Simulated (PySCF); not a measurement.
## Radial density of Ac⁵²⁺ (actinium, charge +52)

r2SCAN, [Kr] 4d1, 2D determinant. Calculation: PySCF 2.14, in an even-tempered Gaussian basis (18 s from 6.9 bohr⁻², ratio 2.5; 14 p from 9 bohr⁻², ratio 2.5; 8 d from 9 bohr⁻², ratio 2.5; 4 f from 36 bohr⁻², ratio 2.7; 3 g from 55 bohr⁻², ratio 2.7); the spin-free X2C one-electron Hamiltonian (Gaussian nucleus).

| r (bohr) | 4πr²ρ (e/bohr) | 4πr²(ρα − ρβ) |
| --- | --- | --- |
| 0.0130 | 121.0 | 0.0022 |
| 0.0218 | 117.1 | 0.0294 |
| 0.0367 | 165.8 | 0.2506 |
| 0.0617 | 142.8 | 1.1586 |
| 0.104 | 144.5 | 1.6008 |
| 0.174 | 100.9 | 0.0399 |
| 0.293 | 46.66 | 4.1592 |
| 0.493 | 8.573 | 0.9345 |
| 0.830 | 0.02362 | 0.0042 |

Densities and radii are taken from the X2C orbitals without a picture-change correction, which distorts them close to the nucleus.

Spin-orbit coupling, absent here, splits the open shell strongly.
